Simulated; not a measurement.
Task: Species: neutral curium. Configuration: [Rn] 5f7 6d1 7s1.5 7p0.5 (fractional occupations, a model configuration). Method: scalar-relativistic Kohn-Sham, r2SCAN, spin-polarised, spherical densities, finite nucleus; open shells are filled with parallel spins first (spin-orbit coupling, left out, can overturn this in heavy ions); meta-GGA in the generalised Kohn-Sham scheme; Fermi nuclear charge, rms radius 5.8153 fm; computed with a radial shooting solver on a logarithmic mesh with Libxc functionals. Some entries of the table are withheld. Estimate them.

orbital,occ.,eigenvalue (hartree),<r> (bohr)
1s down,1,-4734.908,0.01280
1s up,1,-4734.908,0.01280
2s up,1,-901.5778,0.05370
2s down,1,-901.5773,0.05370
2p up,3,-737.6614,0.05065
2p down,3,-737.6606,0.05065
3s up,1,-231.4642,0.1386
3s down,1,-231.4203,0.1386
3p up,3,-186.2739,0.1438
3p down,3,-186.2277,0.1438
3d up,5,-149.4274,0.1312
3d down,5,-149.3919,0.1312
4s up,1,-60.87499,0.2987
4s down,1,-60.85409,0.2988
4p up,3,-46.08679,0.3233
4p down,3,-46.07353,0.3234
4d up,5,-31.99837,0.3349
4d down,5,-31.98156,0.3349
4f up,7,-17.42658,0.3276
4f down,7,-17.39004,0.3276
5s up,1,-13.96655,0.6166
5s down,1,-13.84150,0.6139
5p up,3,-9.34099,0.6950
5p down,3,-9.16679,0.6915
5d up,5,-4.63300,0.8066
5d down,5,-4.41954,0.8033
6s up,1,-2.19000,1.344
6s down,1,-2.01115,1.368
6p up,3,-1.05651,1.668
6p down,3,-0.92716,1.704
5f up,7,(1),1.209
7s up,1,-0.20719,3.767
7s down,0.5,-0.14054,4.139
5f down,0,(2),1.274
6d up,1,-0.11649,(3)
7p up,0.5,-0.06359,5.400
6d down,0,-0.03515,(4)
7p down,0,-0.01871,5.543

Result: 
(1) 5f up eigenvalue (hartree): -0.34588
(2) 5f down eigenvalue (hartree): -0.13590
(3) 6d up <r> (bohr): 2.997
(4) 6d down <r> (bohr): 3.358

Run time: the calculation behind this took 0.27 s on one thread (processor not recorded).
